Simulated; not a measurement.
Species: the selenium ion Se28+. Configuration: [He] 2s2 2p1 3d1 (not the ground configuration). Calculated with a radial shooting solver on a logarithmic mesh with Libxc functionals: scalar-relativistic Kohn-Sham, PBE, spin-polarised, spherical densities, point nucleus; open shells are filled with parallel spins first.

Normalised radial functions P(r) = r R(r), r in bohr:

```
   r/bohr * 2s down, o 2p down (the largest magnitude, 2.48, reaches the edge; | marks zero, & curves that meet)
 0.004274                             o     *
 0.004743                             o     *
 0.005263                             o      *
 0.005839                             o      *
 0.006531                             |o      *
 0.007247                             |o       *
 0.008042                             |o       *
 0.008923                             |o        *
 0.009981                             |o         *
  0.01107                             |o         *
  0.01229                             | o         *
  0.01363                             | o         *
  0.01525                             |  o         *
  0.01692                             |  o         *
  0.01878                             |   o         *
  0.02083                             |   o         *
   0.0233                             |    o        *
  0.02586                             |     o       *
  0.02869                             |      o     *
  0.03184                             |       o   *
  0.03561                             |         o*
  0.03951                             |        * o
  0.04384                             |      *     o
  0.04865                             |    *        o
  0.05441                             | *             o
  0.06038                            *|                 o
    0.067                        *    |                   o
  0.07434                     *       |                     o
  0.08315                 *           |                       o
  0.09226             *               |                        o
   0.1024          *                  |                         o
   0.1136       *                     |                          o
   0.1271    *                        |                          o
    0.141   *                         |                          o
   0.1564  *                          |                         o
   0.1736  *                          |                       o
   0.1942    *                        |                     o
   0.2154      *                      |                  o
    0.239         *                   |               o
   0.2652            *                |            o
   0.2967                *            |         o
   0.3292                   *         |      o
   0.3653                      *      |    o
   0.4053                        *    |  o
   0.4533                          *  | o
    0.503                           * |o
   0.5582                            *|o
   0.6193                             &
   0.6927                             &
   0.7686                             &
   0.8529                             &
   0.9464                             &
    1.059                             &
    1.175                             &
```

2s down: eigenvalue -3226.5 eV, 1 radial node at r = 0.0583 bohr, <r> = 0.183 bohr, 90 % of the charge inside 0.281 bohr. 2p down (empty): eigenvalue -3097.9 eV, 0 radial nodes, <r> = 0.157 bohr, 90 % of the charge inside 0.253 bohr.

The calculation behind this took 0.06 s on one thread (processor not recorded).
